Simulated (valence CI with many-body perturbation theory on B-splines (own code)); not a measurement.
## E1 line list for At LIII

Level of theory: relativistic CI+MBPT: five valence electrons over a frozen Dirac-Fock core [Ar] 3d10, radial functions for each j: 11 s, 11 p, 10 d, 8 f, 5 g, 2 h, with the one-electron correlation potential Σ1, the two-electron term Σ2, the three-electron term Σ3, Breit, model QED; selected CI, second order for the rest, scaled by the run's own slope (own B-spline code, finite nucleus).

No measured spectrum was set against this ion. As an estimate, large intervals hold to a few tenths of a per cent, small ones and those within an open d or f shell to about a per cent. Among the levels kept, up to 2100 cm⁻¹ of a level comes from second order outside the variational space, and about a tenth of that is noise between levels of different J, which matters for small intervals.

Lines 1 to 50 of 576 in falling wavelength, among levels below 826.10 eV, chosen from the strongest by gf and those to the six lowest levels. Wavelengths and rates use the calculated energies. Electric multipoles are in the length gauge with retardation, E1 and E2 with the static RPA response of the core. Weak lines are less certain than strong ones. Lines between different terms over intervals too small for the method are left out, as are lines whose strength nearly cancels. Where a level lies close to another of its J and parity, the split of strength between their lines is uncertain. The highest levels of a list are the least certain.

Levels are named by their leading jj configuration (3d3/2^4 stands for four electrons in 3d with j = 3/2), which in mixed levels can hold well under half, so a name can repeat and another be missing. Letters in brackets count levels of one name in rising energy.

| λ vac (nm) | Upper | Lower | A (s⁻¹) | S (a.u.) |
| --- | --- | --- | --- | --- |
| 27.96 | (4s^2 4p1/2^2 4d5/2) J=5/2 | (4s^2 4p1/2 4p3/2^2) J=5/2 | 6.69e+06 | 4.33e-04 |
| 12.06 | (4s 4p1/2^2 4d3/2^2) J=5/2 | (4s^2 4p1/2 4d3/2^2) J=3/2 | 1.06e+10 | 5.50e-02 |
| 11.57 | (4s 4p1/2 4p3/2^2 4d3/2) J=7/2 [a] | (4s^2 4p3/2^2 4d3/2) J=5/2 | 7.66e+09 | 4.68e-02 |
| 11.47 | (4s 4p1/2^2 4p3/2 4d3/2) J=7/2 | (4s^2 4p1/2 4p3/2 4d3/2) J=5/2 [b] | 1.09e+10 | 6.50e-02 |
| 11.21 | (4s 4p1/2^2 4d3/2 4d5/2) J=9/2 | (4s^2 4p1/2 4p3/2 4f5/2) J=7/2 [a] | 9.61e+09 | 6.69e-02 |
| 10.77 | (4s 4p1/2 4p3/2^2 4d3/2) J=9/2 | (4s^2 4p3/2^2 4d3/2) J=7/2 | 1.59e+10 | 9.82e-02 |
| 10.67 | (4s 4p1/2^2 4d3/2 4d5/2) J=7/2 [b] | (4s^2 4p1/2 4p3/2 4f5/2) J=7/2 [a] | 6.82e+09 | 3.27e-02 |
| 10.62 | (4s 4p1/2^2 4d3/2^2) J=1/2 | (4s^2 4p1/2 4d3/2^2) J=1/2 | 3.25e+10 | 3.84e-02 |
| 10.60 | (4s 4p1/2^2 4p3/2 4f5/2) J=7/2 [a] | (4s^2 4p1/2 4p3/2 4f5/2) J=5/2 [b] | 8.12e+09 | 3.82e-02 |
| 10.54 | (4s 4p1/2^2 4p3/2 4d5/2) J=9/2 | (4s^2 4p1/2 4p3/2 4d5/2) J=9/2 | 1.26e+10 | 7.26e-02 |
| 10.41 | (4s 4p1/2^2 4p3/2 4d5/2) J=7/2 [a] | (4s^2 4p1/2 4p3/2 4d5/2) J=7/2 [b] | 7.85e+09 | 3.50e-02 |
| 10.38 | (4s 4p1/2^2 4p3/2 4f7/2) J=11/2 | (4s^2 4p1/2 4p3/2 4f7/2) J=11/2 | 1.41e+10 | 9.32e-02 |
| 10.33 | (4s 4p1/2^2 4p3/2 4d5/2) J=7/2 [a] | (4s^2 4p1/2 4p3/2 4d5/2) J=5/2 [b] | 1.14e+10 | 4.97e-02 |
| 10.32 | (4s 4p1/2 4p3/2^2 4d3/2) J=5/2 [c] | (4s^2 4p3/2^2 4d3/2) J=3/2 [b] | 1.42e+10 | 4.63e-02 |
| 10.18 | (4s 4p1/2^2 4p3/2^2) J=5/2 | (4s^2 4p1/2 4p3/2^2) J=5/2 | 1.43e+10 | 4.48e-02 |
| 10.14 | (4s 4p1/2^2 4d5/2^2) J=9/2 [a] | (4s^2 4p1/2 4p3/2 4f5/2) J=7/2 [c] | 1.53e+10 | 7.88e-02 |
| 10.12 | (4s 4p1/2^2 4d5/2^2) J=9/2 [a] | (4s^2 4p1/2 4p3/2 4f7/2) J=9/2 [b] | 1.27e+10 | 6.49e-02 |
| 10.08 | (4s 4p1/2 4p3/2^2 4d5/2) J=11/2 | (4s^2 4p3/2^2 4d5/2) J=9/2 | 2.21e+10 | 1.34e-01 |
| 10.08 | (4s 4p1/2^2 4d3/2^2) J=3/2 | (4s^2 4p1/2 4d3/2^2) J=5/2 | 2.92e+10 | 5.89e-02 |
| 10.03 | (4s 4p1/2^2 4d5/2^2) J=9/2 [b] | (4s^2 4p1/2 4d5/2^2) J=7/2 | 2.33e+10 | 1.16e-01 |
| 9.994 | (4s 4p1/2^2 4p3/2 4f7/2) J=7/2 [a] | (4s^2 4p1/2 4p3/2 4f7/2) J=5/2 [a] | 1.19e+10 | 4.68e-02 |
| 9.986 | (4s 4p1/2^2 4d5/2^2) J=9/2 [b] | (4s^2 4p1/2 4d5/2^2) J=9/2 | 1.49e+10 | 7.34e-02 |
| 9.984 | (4s 4p1/2^2 4p3/2 4f5/2) J=9/2 | (4s^2 4p1/2 4p3/2 4f7/2) J=7/2 [a] | 1.68e+10 | 8.26e-02 |
| 9.971 | (4s 4p1/2^2 4p3/2 4f5/2) J=9/2 | (4s^2 4p1/2 4p3/2 4f5/2) J=9/2 | 1.56e+10 | 7.63e-02 |
| 9.970 | (4s 4p1/2^2 4d3/2 4d5/2) J=7/2 [a] | (4s^2 4p1/2 4d3/2 4d5/2) J=5/2 [a] | 1.06e+10 | 4.16e-02 |
| 9.965 | (4s 4p1/2^2 4p3/2 4f7/2) J=11/2 | (4s^2 4p1/2 4p3/2 4f7/2) J=9/2 [a] | 2.27e+10 | 1.33e-01 |
| 9.905 | (4s 4p1/2^2 4p3/2 4d5/2) J=9/2 | (4s^2 4p1/2 4p3/2 4d5/2) J=7/2 [a] | 2.46e+10 | 1.18e-01 |
| 9.861 | (4s 4p1/2 4p3/2^2 4d5/2) J=7/2 [e] | (4s^2 4p3/2^2 4d5/2) J=5/2 [b] | 2.31e+10 | 8.73e-02 |
| 9.854 | (4s 4p1/2 4p3/2^2 4d5/2) J=9/2 [b] | (4s^2 4p3/2^2 4d5/2) J=7/2 | 2.29e+10 | 1.08e-01 |
| 9.838 | (4s 4p1/2^2 4p3/2 4d3/2) J=7/2 | (4s^2 4p1/2 4p3/2 4d3/2) J=7/2 | 1.75e+10 | 6.57e-02 |
| 9.818 | (4s 4p1/2^2 4p3/2 4d3/2) J=5/2 [a] | (4s^2 4p1/2 4p3/2 4d3/2) J=5/2 [a] | 1.77e+10 | 4.95e-02 |
| 9.815 | (4s 4p1/2 4p3/2^2 4d3/2) J=7/2 [b] | (4s^2 4p3/2^2 4d3/2) J=5/2 | 7.93e+09 | 2.96e-02 |
| 9.807 | (4s 4p1/2^2 4d3/2 4d5/2) J=7/2 [a] | (4s^2 4p1/2 4d3/2 4d5/2) J=7/2 | 1.88e+10 | 6.99e-02 |
| 9.800 | (4s 4p1/2^2 4p3/2 4d5/2) J=5/2 [a] | (4s^2 4p1/2 4p3/2 4d5/2) J=5/2 [a] | 1.87e+10 | 5.22e-02 |
| 9.796 | (4s 4p1/2^2 4d3/2 4d5/2) J=3/2 [a] | (4s^2 4p1/2 4d3/2 4d5/2) J=3/2 [a] | 1.56e+10 | 2.90e-02 |
| 9.776 | (4s 4p1/2^2 4d3/2 4d5/2) J=5/2 [a] | (4s^2 4p1/2 4d3/2 4d5/2) J=5/2 [a] | 1.66e+10 | 4.58e-02 |
| 9.734 | (4s 4p1/2^2 4p3/2 4f5/2) J=7/2 [a] | (4s^2 4p1/2 4p3/2 4f5/2) J=7/2 [b] | 1.46e+10 | 5.33e-02 |
| 9.724 | (4s 4p1/2^2 4p3/2 4f7/2) J=3/2 | (4s^2 4p1/2 4p3/2 4f7/2) J=5/2 [b] | 2.82e+10 | 5.13e-02 |
| 9.724 | (4s 4p1/2^2 4p3/2 4d3/2) J=5/2 [b] | (4s^2 4p1/2 4p3/2 4d3/2) J=5/2 [b] | 1.12e+10 | 3.06e-02 |
| 9.671 | (4s 4p1/2^2 4p3/2 4f5/2) J=7/2 [a] | (4s^2 4p1/2 4p3/2 4f5/2) J=5/2 [a] | 1.21e+10 | 4.32e-02 |
| 9.658 | (4s 4p1/2^2 4p3/2^2) J=5/2 | (4s^2 4p1/2 4p3/2^2) J=3/2 | 2.09e+10 | 5.58e-02 |
| 9.654 | (4s 4p1/2^2 4p3/2 4d5/2) J=7/2 [b] | (4s^2 4p1/2 4p3/2 4d5/2) J=5/2 [b] | 1.09e+10 | 3.89e-02 |
| 9.654 | (4p1/2^2 4p3/2^3) J=3/2 | (4s 4p1/2 4p3/2^3) J=3/2 [b] | 2.14e+10 | 3.81e-02 |
| 9.651 | (4s 4p1/2^2 4d3/2 4d5/2) J=9/2 | (4s^2 4p1/2 4d3/2 4d5/2) J=9/2 | 2.02e+10 | 8.97e-02 |
| 9.641 | (4s 4p1/2^2 4p3/2 4f7/2) J=5/2 [b] | (4s^2 4p1/2 4d5/2^2) J=3/2 | 2.44e+10 | 6.47e-02 |
| 9.619 | (4s 4p1/2^2 4d3/2 4d5/2) J=5/2 [a] | (4s^2 4p1/2 4d3/2 4d5/2) J=7/2 | 1.35e+10 | 3.56e-02 |
| 9.613 | (4s 4p1/2^2 4p3/2 4f7/2) J=5/2 [b] | (4s^2 4p1/2 4d5/2^2) J=5/2 | 1.98e+10 | 5.20e-02 |
| 9.607 | (4s 4p1/2^2 4p3/2 4d5/2) J=5/2 [a] | (4s^2 4p1/2 4p3/2 4d5/2) J=3/2 [a] | 2.41e+10 | 6.33e-02 |
| 9.582 | (4s 4p1/2^2 4d3/2^2) J=5/2 | (4s^2 4p1/2 4d3/2^2) J=5/2 | 2.50e+10 | 6.52e-02 |
| 9.574 | (4s 4p1/2 4p3/2^3) J=5/2 | (4s^2 4p3/2^3) J=3/2 | 2.39e+10 | 6.21e-02 |

Time and hardware: the run behind this took 4.1 min on one thread of Intel Xeon 6975P-C (Granite Rapids). The host was shared with other jobs.
